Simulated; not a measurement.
Values are calculated unless marked as measured or tabulated.
Hs III, 106 electrons, occupied as [Hg] 5f14 6p5 6d5 7s1 7d1 (not the ground configuration).

Level of theory: Dirac Kohn-Sham, PBE, spin-unpolarised, spherical densities, finite nucleus; open shells are shared between the two j in proportion to 2j + 1; Fermi nuclear charge, rms radius 5.97 fm (estimated from 0.836 A^(1/3) + 0.57 fm) (a radial shooting solver on a logarithmic mesh with Libxc functionals).

Energy parts (eV):
total: -1166218.05
kinetic: 1601107.43
electron-nucleus: -3167924.14
Hartree: 418330.51
exchange-correlation: -17731.85

Orbitals (lengths in bohr, moments of r in powers of bohr; <r^-3> diverges for s and p1/2; r(max) is where P^2 peaks; r(90%) holds 90 % of the orbital's charge):
orbital     occ.  eigenvalue (eV)  <r^-3>  r(90%)      <r^2>    r(max)
1s1/2          2        -173502.9       -  0.0199  0.0001601  0.005810
2s1/2          2        -34651.46       -  0.0695   0.002289   0.03715
2p1/2          2        -33702.79       -  0.0589   0.001497   0.02481
2p3/2          4        -24870.70   64350  0.0759   0.002647   0.03611
3s1/2          2        -9202.162       -   0.169    0.01503    0.1064
3p1/2          2        -8743.454       -   0.161    0.01319   0.09709
3p3/2          4        -6626.229   17180   0.193    0.01917    0.1191
3d3/2          4        -5906.392    3105   0.171    0.01409   0.09031
3d5/2          6        -5528.104    2133   0.179    0.01562   0.09579
4s1/2          2        -2587.615       -   0.351    0.06781    0.2356
4p1/2          2        -2366.162       -   0.349    0.06607    0.2300
4p3/2          4        -1772.089    4945   0.407    0.09053    0.2706
4d3/2          4        -1426.017   867.8   0.405    0.08657    0.2566
4d5/2          6        -1326.398   575.7   0.420    0.09368    0.2673
4f5/2          6        -871.1780   154.5   0.405    0.08149    0.2199
4f7/2          8        -842.3388   140.9   0.412    0.08465    0.2244
5s1/2          2        -662.2505       -   0.688     0.2669    0.4722
5p1/2          2        -565.6245       -   0.707     0.2790    0.4779
5p3/2          4        -401.0601    1361   0.825     0.3807    0.5557
5d3/2          4        -260.0446   212.1   0.899     0.4391    0.5785
5d5/2          6        -236.2749   137.6   0.937     0.4770    0.6013
6s1/2          2        -131.9697       -    1.44      1.167    0.9544
6p1/2    1.66667         -99.1968       -    1.57      1.362     1.010
5f5/2          6         -73.5240   25.25    1.20     0.7284    0.6639
5f7/2          8         -68.9936   22.53    1.23     0.7659    0.6774
6p3/2    3.33333         -67.7577   244.0    1.91      1.994     1.207
6d3/2          2         -30.8096   23.92    2.56      3.424     1.476
7s1/2          1         -28.2412       -    3.38      6.324     2.161
6d5/2          3         -28.2083   14.84    2.71      3.821     1.555
7d3/2        0.4          -9.0147   2.845    6.90      26.00     4.422
7d5/2        0.6          -8.6952   1.889    7.13      27.86     4.606

The highest occupied level is 7d5/2 at -8.695 eV. The electron density at the nucleus is 2.46e+07 e/bohr^3.

Cost: the calculation behind this needed 0.25 s (wall time) on one thread (processor not recorded).
